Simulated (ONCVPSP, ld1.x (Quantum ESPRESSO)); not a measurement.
Pseudopotentials across the periodic table

Generated with ld1.x 7.5 (TM, RRKJ, ultrasoft, PAW), atompaw 4.2 or ONCVPSP 4.0.1. The cutoff is in Ry: for ld1.x and atompaw files where the sum of valence levels is converged to 10 mRy in a Bessel basis, for ONCV files where the hardest occupied wave has 1 mHa per electron of residual kinetic energy. The error is the largest all-electron minus pseudo excitation energy over each file’s own four to seven test configurations (ionisations up to +4, promotions, holes and added fractions of an electron), all of which were solved. The labels leave out finer settings (local radius, basis sizes, second energies), which also bear on the numbers. Spin-polarised tests are not counted. The rows are a selection from randomly drawn settings: files with unsolved tests, undetermined cutoffs or missed reference levels are left out.

A true bound ghost makes a file unfit for plane-wave use even where its test errors are small: the radial tests pick states by their node count and pass the ghost by.

| element | potential | cutoff (Ry) | largest error (meV) | bound ghosts |
| --- | --- | --- | --- | --- |
| Cl | ONCV, LDA (Perdew-Wang 92), scalar-relativistic, rc 1.15/1.25/1.05 (spd), local smoothed, core correction yes, reference 3s2 3p3, qcut 4.9/5.4/8.9, projectors 2/2/3 | 93 | +18 | d |
| Ca | ONCV, PBE, scalar-relativistic, rc 2.30/1.35/2.30 (spd), local smoothed, core correction no, reference 3s2 3p6 4s1.5, qcut 4.2/6.3/4.9, projectors 3/3/1 | 28 | +13 | none |
| Ge | ONCV, PBE, scalar-relativistic, rc 0.95/1.35/0.80 (spd), local smoothed, core correction yes, reference 3s2 3p6 3d10 4s2 4p2, qcut 14.8/9.3/17.7, projectors 2/2/3 | 272 | -7.3 | none |
| Te | ONCV, PBEsol, scalar-relativistic, rc 1.40/1.90/1.20 (spd), local smoothed, core correction yes, reference 4d10 5s1.5 5p4.5, qcut 3.6/4.5/15.4, projectors 2/3/3 | 117 | -11 | s, p |
| Ba | ONCV, LDA (Perdew-Zunger), scalar-relativistic, rc 2.35/2.55/2.10 (spd), local d, core correction yes, reference 5s2 5p6 6s1.75 6p0.25, qcut 6/4.4/4.6, projectors 2/2/0 | 22 | -1.4 | none |
| Sm | ONCV, PBE, scalar-relativistic, rc 2.35/1.95/1.95 (spd), local d, core correction yes, reference 5s2 5p6 5d1 6s2, qcut 4.6/8/9.6, projectors 3/3/0 | 37 | -45 | none |
| Th | ONCV, PBEsol, scalar-relativistic, rc 2.55/3.35/1.55/2.70 (spdf), local smoothed, core correction no, reference 5d10 6s2 6p6 6d2 7s1.5 7p0.5, qcut 5/3.9/10.3/4.1, projectors 3/2/3/2 | 77 | +473 | s |

**Question.** Fill in the row for Ra: ONCV, LDA (Perdew-Wang 92), scalar-relativistic, rc 2.70/3.15/2.50 (spd), local smoothed, core correction yes, reference 6s2 6p6 7s1, qcut 3.9/4.3/3.8, projectors 2/2/2.

**Answer.** cutoff 11 Ry, largest error -5.2 meV, bound ghosts: s.

**Question.** Fill in the row for Mn: TM, PBEsol, scalar-relativistic, rc 1.85/1.25/1.90 (spd), local smoothed, core correction yes, reference 3p6 3d5 4s1.5 4p0.

**Answer.** cutoff 80 Ry, largest error -13 meV, bound ghosts: s.

Cost: 9 timed runs behind this took 4.5 to 7.6 s of wall time each (median 5.2 s), on one thread (processor not recorded).
